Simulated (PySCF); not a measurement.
Intended: C$_{3}$H$_{6}$Si, singlet, geometry from GFN2-xTB, PySCF with CASSCF(8,6)/6-31G.

Here is a job for PySCF.
```python
from pyscf import gto, scf, mcscf
import numpy

mol = gto.M(
    atom='''
Si   -0.38899740   -0.58284897   -0.43516868
C    -1.78964912    0.15893730    0.60926038
C     1.17688432    0.31298191   -0.01682829
C     2.19112697    0.89712498    0.25772308
H    -0.65743343   -0.39586877   -1.86718525
H    -0.20448568   -2.00494994   -0.11693105
H    -1.58876616    0.05279494    1.67188466
H    -1.91687952    1.21840627    0.40400822
H    -2.73598435   -0.33319451    0.40172503
H     3.07933976    1.40843250    0.49792895
''',
    basis='6-31g',
    verbose=4,
)

mf = scf.RHF(mol)
mf.kernel()
mc = mcscf.CASSCF(mf, 6, 9)
mc.fix_spin_(ss=0.0)
mc.kernel()
occ = numpy.linalg.eigvalsh(mc.fcisolver.make_rdm1(mc.ci, mc.ncas, mc.nelecas))[::-1]
ss = mc.fcisolver.spin_square(mc.ci, mc.ncas, mc.nelecas)[0]
print('natural occupations', occ.round(4), ' <S^2>', round(ss, 4))
```

Output, abridged:

```
level_shift factor = 0
DIIS = <class 'pyscf.scf.diis.CDIIS'>
diis_start_cycle = 1
diis_space = 8
diis_damp = 0
SCF conv_tol = 1e-09
SCF conv_tol_grad = None
SCF max_cycles = 50
direct_scf = True
direct_scf_tol = 1e-13
Set gradient conv threshold to 3.16228e-05
Initial guess from minao.
init E= -406.250858420251
  HOMO = -0.293976845590738  LUMO = 0.065430489681739  gap/eV = 9.77997
cycle= 1 E= -405.839937599404  delta_E= 0.411  |g|= 0.272  |ddm|=  2.7
  HOMO = -0.389242123579505  LUMO = 0.137180974906944  gap/eV = 14.32470
cycle= 2 E= -405.872345983339  delta_E= -0.0324  |g|= 0.0685  |ddm|= 0.784
  HOMO = -0.392828790912144  LUMO = 0.145750083234962  gap/eV = 14.65548
cycle= 3 E= -405.874385212531  delta_E= -0.00204  |g|= 0.0306  |ddm|= 0.258
  HOMO = -0.390668350893586  LUMO = 0.146847294345552  gap/eV = 14.62655
cycle= 4 E= -405.874624095418  delta_E= -0.000239  |g|= 0.00791  |ddm|= 0.0387
  HOMO = -0.390477087635352  LUMO = 0.146122152657683  gap/eV = 14.60161
cycle= 5 E= -405.874642442815  delta_E= -1.83e-05  |g|= 0.00113  |ddm|= 0.0135
  HOMO = -0.390771561824866  LUMO = 0.146083543151504  gap/eV = 14.60857
cycle= 6 E= -405.87464308224  delta_E= -6.39e-07  |g|= 0.000309  |ddm|= 0.00199
  HOMO = -0.390667926255276  LUMO = 0.146114163213687  gap/eV = 14.60658
cycle= 7 E= -405.874643137592  delta_E= -5.54e-08  |g|= 0.000114  |ddm|= 0.000625
  HOMO = -0.390666079632205  LUMO = 0.146110005903839  gap/eV = 14.60642
cycle= 8 E= -405.874643150125  delta_E= -1.25e-08  |g|= 5.05e-05  |ddm|= 0.000277
  HOMO = -0.39067093105487  LUMO = 0.146105112891847  gap/eV = 14.60642
cycle= 9 E= -405.874643153651  delta_E= -3.53e-09  |g|= 2.82e-05  |ddm|= 0.000112
  HOMO = -0.390668355528554  LUMO = 0.146106105865442  gap/eV = 14.60638
cycle= 10 E= -405.874643155246  delta_E= -1.59e-09  |g|= 9.35e-06  |ddm|= 0.000102
  HOMO = -0.390670490954328  LUMO = 0.146104732475647  gap/eV = 14.60640
cycle= 11 E= -405.87464315541  delta_E= -1.64e-10  |g|= 9.81e-07  |ddm|= 4.24e-05
  HOMO = -0.390670480627686  LUMO = 0.146104819171834  gap/eV = 14.60640
Extra cycle  E= -405.874643155412  delta_E= -2.27e-12  |g|= 4.23e-07  |ddm|= 2.59e-06
converged SCF energy = -405.874643155412
Traceback (most recent call last):
  File "input.py", line 25, in <module>
  File "site-packages/pyscf/mcscf/mc1step.py", line 870, in kernel
  File "site-packages/pyscf/mcscf/casci.py", line 875, in check_sanity
  File "site-packages/pyscf/mcscf/casci.py", line 825, in ncore
AssertionError
```

Task: Find the mistake and give the fix.

Result: The active electrons leave an odd number for the core. The run stops with an error: `AssertionError`. Mend: 8 active electrons.
```diff
 mf.kernel()
-mc = mcscf.CASSCF(mf, 6, 9)
+mc = mcscf.CASSCF(mf, 6, 8)
 mc.fix_spin_(ss=0.0)
```
The mended run converges to -405.94883 Eh.
